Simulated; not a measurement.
The numbers below are computed, except where a source is named.
Np73+, configuration [Ar] 3d1 5s1 (not the ground configuration).

Code: a radial shooting solver on a logarithmic mesh with Libxc functionals. Model: scalar-relativistic Kohn-Sham, BLYP, spin-polarised, spherical densities, finite nucleus; open shells are filled with parallel spins first (spin-orbit coupling, left out, can overturn this in heavy ions); Fermi nuclear charge, rms radius 5.7436 fm.

Energy parts (eV):
total: -606803.49
kinetic: 743450.49
electron-nucleus: -1402851.50
Hartree: 59431.63
exchange-correlation: -6834.12

Orbitals (lengths in bohr, moments of r in powers of bohr):
\begin{tabular}{lrrrr}
orbital & occ. & eigenvalue (eV) & <1/r> & <r^4> \\ \hline
1s up & 1 & -125259.6 & 125.0 & 1.849e-07 \\
1s down & 1 & -125258.4 & 125.0 & 1.849e-07 \\
2s up & 1 & -28429.08 & 29.68 & 0.00002434 \\
2s down & 1 & -28421.02 & 29.68 & 0.00002432 \\
2p up & 3 & -24608.06 & 24.66 & 0.00002204 \\
2p down & 3 & -24601.07 & 24.66 & 0.00002201 \\
3s up & 1 & -11036.52 & 11.58 & 0.0007032 \\
3s down & 1 & -11025.96 & 11.58 & 0.0007047 \\
3p up & 3 & -9944.222 & 10.17 & 0.0007863 \\
3p down & 3 & -9933.977 & 10.17 & 0.0007886 \\
3d up & 1 & -9170.564 & 9.435 & 0.0005419 \\
3d down & 0 & -9157.819 & 9.431 & 0.0005440 \\
5s up & 1 & -3514.722 & 3.614 & 0.05612 \\
\end{tabular}

The highest occupied level is 5s up at -3514.7 eV. The configuration is held as typed, so some empty levels lie below it. Summed over all electrons, <r^2> = 0.4314 bohr^2, which gives a Langevin (diamagnetic) susceptibility term of -0.342 x 10^-6 cm^3/mol. The spin density at the nucleus is 22970 e/bohr^3 (1s 50, 2s -232, 3s 192, 5s 22960). The density falls to 0.001 e/bohr^3 at r = 0.89 bohr.

The calculation behind this took 0.2 s of wall time on one thread (processor not recorded).
